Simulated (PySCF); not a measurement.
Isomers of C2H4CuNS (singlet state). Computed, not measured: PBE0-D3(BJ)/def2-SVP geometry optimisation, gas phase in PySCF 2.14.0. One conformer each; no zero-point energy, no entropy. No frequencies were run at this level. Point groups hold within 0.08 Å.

Question: Order them by energy at this level, lowest first, and give relative energies in kJ/mol.
A. `C[N+]#[C-]->[Cu][SH]` (Cu(CNMe)(SH))
B. Cu(NCMe)(SH), `CC#[N]->[Cu][SH]`

Answer: B (0.0), A (52.9).

| SMILES | E (Eh) | E rel (kJ/mol) | dipole (D) | point group | A, B, C (MHz) |
| --- | --- | --- | --- | --- | --- |
| CC#[N]->[Cu][SH] | -2171.13066 | 0.0 | 10.53 | near Cs | 100542, 848.9, 846.3 |
| C[N+]#[C-]->[Cu][SH] | -2171.11051 | 52.9 | 9.71 | near Cs | 100751, 845.7, 843.2 |

Question: How do the relative energies change in single points at B3LYP/pcSseg-1 (pcSseg-2 on Cu) (no added dispersion term) on the same geometries?

Answer: 
| SMILES | PBE0-D3(BJ)/def2-SVP (kJ/mol) | B3LYP/pcSseg-1 (pcSseg-2 on Cu) (kJ/mol) | shift |
| --- | --- | --- | --- |
| CC#[N]->[Cu][SH] | 0.0 | 0.0 | 0.0 |
| C[N+]#[C-]->[Cu][SH] | 52.9 | 58.0 | +5.1 |

Each column counts from its own lowest isomer. The order is unchanged; the largest shift is 5.1 kJ/mol.

Wall time of the runs with 9 atoms in the input: B3LYP/pcSseg-1 Cu:pcSseg-2 NMR shielding (2 runs), 14 to 16 s each; PBE0-D3(BJ)/def2-SVP geometry optimisation (2 runs), 38 to 40 s each. They ran on one thread of Arm Neoverse V1. The times give a sense of scale, and aren't a controlled comparison. The hosts were shared, so the times are rough.
